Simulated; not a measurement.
`C#C[SiH](F)F` + `O=CO` → `C#CC(=O)O` + `F[SiH2]F`  (formal exchange of groups at a C–Si bond)

Calculated with an electronic-structure code (gas phase, PBE0-D4/def2-TZVP geometries, no zero-point term in ΔE). CCSD(T)/CBS adds triple-zeta CCSD(T) − MP2 to the extrapolated MP2 energy (def2 sets, frozen cores). This one scheme is used for every species. Functionals use def2-TZVPP. B3LYP here is the variant with VWN-RPA as its local correlation; programs differ in this. HSE06 is defined as in plane-wave codes. Each species was taken in one conformer, which may not be the lowest.

Question: Is it downhill or uphill in electronic energy at CCSD(T)/CBS, and by how much? (Best estimate.)

Answer: Computed: Uphill: ΔE = +0.72 eV.

Question: What do these levels give: BLYP-D4, HSE06-D4, PBE-QIDH, PBE0, B3LYP, HSE06, BHLYP, CAM-B3LYP, LC-ωPBE, HF/def2-QZVPP, HF/CBS(def2), MP2/CBS(def2)? (An estimate is asked.)

Answer: Computed: BLYP-D4 0.63, HSE06-D4 0.64, PBE-QIDH 0.68, PBE0 0.63, B3LYP 0.65, HSE06 0.63, BHLYP 0.69, CAM-B3LYP 0.65, LC-ωPBE 0.65, HF/def2-QZVPP 0.75, HF/CBS(def2) 0.75, MP2/CBS(def2) 0.71 eV.

Largest T1 diagnostic among the species: 0.016.

From PBE to PBE0 (25 % exact exchange), in def2-TZVPP and without D4, ΔE moves by +0.04 eV. In def2-TZVPP, CCSD(T) changes the Hartree–Fock value by −0.04 eV (the triples alone add −0.02 eV) and MP2 changes it by −0.05 eV. At CCSD(T), def2-SVP lies −0.15 eV from the extrapolated value and def2-TZVPP −0.01 eV.

Wall times of runs on species here (5 to 7 atoms): LC-wPBE/def2-TZVPP single point (2 runs), 0.55 to 1.6 s each; PBE0-D4/def2-TZVPP single point (4 runs), 0.6 to 2.7 s each; PBE0-D4/def2-TZVP relaxation (4 runs), 2.6 to 23 s each; CCSD(T)/def2-QZVPP single point (2 runs), 11 s to 8 min each. They ran on 2 to 4 threads of AMD EPYC or Arm Neoverse V2 (where recorded). Some hosts were shared with other jobs. The program was a development build.
